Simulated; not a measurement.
The same hydrogenolysis along the group C, Si, Ge.

Gas-phase electronic energies from the program, PBE0-D4/def2-TZVP geometries. CCSD(T)/CBS is the MP2 limit (def2-TZVPP, def2-QZVPP) plus CCSD(T) − MP2 in def2-TZVPP, frozen cores. This one scheme is used for every species. DFT in def2-TZVPP. B3LYP here is the variant with VWN-RPA as its local correlation; programs differ in this. For Ge outer-core shells are correlated without core-valence functions, which leaves a few kJ/mol of doubt a bond. Scalar relativity is left out up to krypton. One conformer a species, not always the lowest.

```csv
reaction,LDA (SPW92) (kJ/mol),RPA@PBE/def2-TZVPP (kJ/mol),B3LYP-D4 (kJ/mol),CCSD(T)/CBS(def2) (kJ/mol)
`OC(O)F` + H₂ → `OCF` + H₂O,-27,-44,-44,-49
`O[SiH](O)F` + H₂ → `O[SiH2]F` + H₂O,104,96,103,101
`[OH][GeH]([OH])[F]` + H₂ → `[OH][GeH2][F]` + H₂O,28,30,30,29
```

Largest T1 diagnostic: 0.012, for `[OH][GeH]([OH])[F]`.

Wall times of runs on species here: PBE0-D4/def2-TZVP vibrational analysis (8 runs), 0.15 to 80 s each. They ran on 2 threads of AMD EPYC 7R13 or Arm Neoverse V1 (where recorded). Some shared hosts; development build.
